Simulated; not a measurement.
All-electron atom: neutral curium in [Rn] 5f7 6d1 7s2 (the NIST ground configuration). Calculated with a radial shooting solver on a logarithmic mesh with Libxc functionals: scalar-relativistic Kohn-Sham, PBE, spin-polarised, spherical densities, finite nucleus; open shells are filled with parallel spins first (spin-orbit coupling, left out, can overturn this in heavy ions); Fermi nuclear charge, rms radius 5.8153 fm.

Normalised radial functions P(r) = r R(r), r in bohr:

r,6d up
0.001178,0.0000
0.001382,0.0000
0.001622,0.0000
0.001903,0.0000
0.002233,0.0001
0.002621,0.0001
0.003076,0.0002
0.003638,0.0002
0.00427,0.0004
0.005011,0.0006
0.00588,0.0008
0.0069,0.0013
0.008097,0.0019
0.009502,0.0028
0.01115,0.0042
0.01319,0.0064
0.01548,0.0093
0.01817,0.0135
0.02132,0.0193
0.02502,0.0271
0.02936,0.0374
0.03445,0.0503
0.04043,0.0659
0.04782,0.0842
0.05612,0.1019
0.06586,0.1167
0.07729,0.1245
0.0907,0.1202
0.1064,0.0989
0.1249,0.0579
0.1466,-0.0011
0.1734,-0.0731
0.2035,-0.1351
0.2388,-0.1708
0.2802,-0.1628
0.3288,-0.1033
0.3859,-0.0006
0.4528,0.1200
0.5314,0.2219
0.6286,0.2696
0.7377,0.2352
0.8657,0.1237
1.016,-0.0420
1.192,-0.2271
1.399,-0.3962
1.642,-0.5232
1.927,-0.5951
2.279,-0.6117
2.675,-0.5819
3.139,-0.5218
3.683,-0.4436
4.322,-0.3562
5.072,-0.2682
5.952,-0.1884
6.985,-0.1230
8.263,-0.0717
9.697,-0.0385
11.38,-0.0183
13.35,-0.0076

6d up: eigenvalue -2.458 eV, 3 radial nodes at r = 0.146, 0.386, 0.978 bohr, <r> = 3.06 bohr, 90 % of the charge inside 4.91 bohr.

Run time: the run behind this needed 0.34 s on one thread of Arm Neoverse V2. The host was shared with other jobs.
